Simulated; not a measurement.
Reaction (formal exchange of groups at the Si–C bond): `FC[SiH2]CS` + `F[C@@H]1O[C@H]1F` → `[SiH3]CS` + `FC[C@@]1(F)O[C@H]1F`

Computed with an electronic-structure code on PBE0-D4/def2-TZVP structures; ΔE is electronic, products minus reactants. CBS: MP2 limit from def2 TZ/QZ plus the TZ coupled-cluster correction, frozen cores. One conformer a species, not always the lowest.

```json
{"species": "`FC[SiH2]CS`", "MP2/def2-QZVPP energy (Eh)": "-866.80102"}
{"species": "`F[C@@H]1O[C@H]1F`", "MP2/def2-QZVPP energy (Eh)": "-351.88960"}
{"species": "`[SiH3]CS`", "MP2/def2-QZVPP energy (Eh)": "-728.40361"}
{"species": "`FC[C@@]1(F)O[C@H]1F`", "MP2/def2-QZVPP energy (Eh)": "-490.28630"}
```

(1) Work out ΔE.

Largest T1 diagnostic among the species: 0.013.

Answers

(1) ΔE = (-728.40361) + (-490.28630) − (-866.80102) − (-351.88960) = 0.00071 Eh = +1.9 kJ/mol. CCSD(T)/CBS gives +1.5 kJ/mol.

From PBE to PBE0 (25 % exact exchange), in def2-TZVPP and without D4, ΔE moves by −3.0 kJ/mol. In def2-TZVPP, CCSD(T) changes the Hartree–Fock value by +5.1 kJ/mol (the triples alone add +0.2 kJ/mol) and MP2 changes it by +6.6 kJ/mol.

Wall times of runs on species here (7 to 12 atoms): PBE0-D4/def2-TZVPP single point (4 runs), 0.95 to 8.1 s each; CCSD(T)/def2-TZVPP single point (4 runs), 25 s to 7.5 min each. They ran on 2 to 4 threads of various Arm Neoverse and Intel Xeon processors. The hosts were shared, and the program was a development build.
